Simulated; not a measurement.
H2SSi, SMILES `[SiH]S` (charge 0, multiplicity 1).

Cartesian coordinates (Å):
```xyz
4

Si     0.8100     0.7251    -0.2063
S     -0.7989    -0.5962     0.1685
H      1.7857    -0.3969     0.1318
H     -1.7968     0.2680    -0.0939
```
Charge 0, multiplicity 1.

Frozen-core energies in cc-pVDZ from the program at a geometry from PBE0-D3(BJ)/def2-TZVP; the HF reference has <S^2> = 0.00 and the T1 diagnostic is 0.018.

```
level     energy (Ha)  difference from CCSDTQ (mHa)
--------  -----------  ----------------------------
HF         -687.61120                        264.33
MP2        -687.83003                         45.50
CCSD       -687.86587                          9.66
CCSD(T)    -687.87388                          1.65
CCSDT      -687.87492                          0.6
CCSDT(Q)   -687.87554                         -0.01
CCSDTQ     -687.87553                          0.00
```
